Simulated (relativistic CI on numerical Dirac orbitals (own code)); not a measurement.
**Charge states of polonium**

Computed by Dirac-Coulomb-Breit CI, orbitals from a KLI potential per configuration, model QED, valence Slater integrals scaled by 0.9 (own radial code, finite nucleus).

Each species is treated in one configuration, given outside its closed core. Radial values are for the open shell of highest l, unscaled and averaged over j; ζ includes the Breit term. Labels give the leading LS character, summed over repeated terms.

```tsv
Ion	Configuration	Its lowest level	LS weight (%)	g_J	g√(J(J+1))	F² (cm⁻¹)	F⁴ (cm⁻¹)	Next level	E (cm⁻¹)
Po48+	3d10 4s2 4p6	1S_0	100		0.00				
Po49+	3d10 4s2 4p5	2P°_3/2	100	1.327	2.57			2P°_1/2	1.4951e+06
Po50+	3d10 4s2 4p4	3P_2	68	1.336	3.27	295900		1S_0	83418
Po51+	3d10 4s2 4p3	J = 3/2 (mixed)	48	1.346	2.61	297100		4S°_3/2	1.4672e+06
Po52+	3d10 4s2 4p2	3P_0	69		0.00	298300		3P_1	1.4942e+06
Po53+	3d10 4s2 4p	2P°_1/2	100	0.656	0.57			2P°_3/2	1.5651e+06
Po54+	3d10 4s2	1S_0	100		0.00				
Po55+	3d10 4s	2S_1/2	100	1.992	1.73				
Po56+	3d10	1S_0	100		0.00				
Po57+	3d9	2D_5/2	100	1.186	3.51			2D_3/2	992150
Po58+	3d8	3F_4	84	1.196	5.35	689600	445100	J = 2 (mixed)	83890
Po59+	3d7	4F_9/2	54	1.203	5.99	694800	448700	J = 3/2 (mixed)	121680
Po60+	3d6	J = 4 (mixed)	42	1.213	5.42	700100	452300	J = 2 (mixed)	77930
Po61+	3d5	J = 5/2 (mixed)	27	1.231	3.64	705300	455800	J = 5/2 (mixed)	932160
Po62+	3d4	3P_0	61		0.00	710500	459300	5D_1	988510
Po63+	3d3	J = 3/2 (mixed)	42	0.743	1.44	715700	462900	4F_5/2	1.0072e+06
Po64+	3d2	3F_2	71	0.765	1.87	720900	466400	3P_0	215960
Po65+	3d	2D_3/2	100	0.782	1.51			2D_5/2	1.1286e+06
Po66+	3s2 3p6	1S_0	100		0.00				
Po67+	3s2 3p5	2P°_3/2	100	1.316	2.55			2P°_1/2	5.2251e+06
Po68+	3s2 3p4	?	?	?	?	?	?	?	?
Po69+	3s2 3p3	J = 3/2 (mixed)	49	1.327	2.57	624200		4S°_3/2	5.1929e+06
Po70+	3s2 3p2	3P_0	68		0.00	626700		3P_1	5.2626e+06
Po71+	3s2 3p	2P°_1/2	100	0.640	0.55			2P°_3/2	5.4337e+06
```

(1) Fill in the row of Po68+.

## Answers

(1) Its lowest level 3P_2; LS weight (%) 68; g_J 1.321; g√(J(J+1)) 3.24; F² (cm⁻¹) 621800; Next level 1S_0; E (cm⁻¹) 182210.

Timing: 24 timed runs behind this needed 0.07 to 0.1 s of wall time each (median 0.09 s), on one thread (processor not recorded).
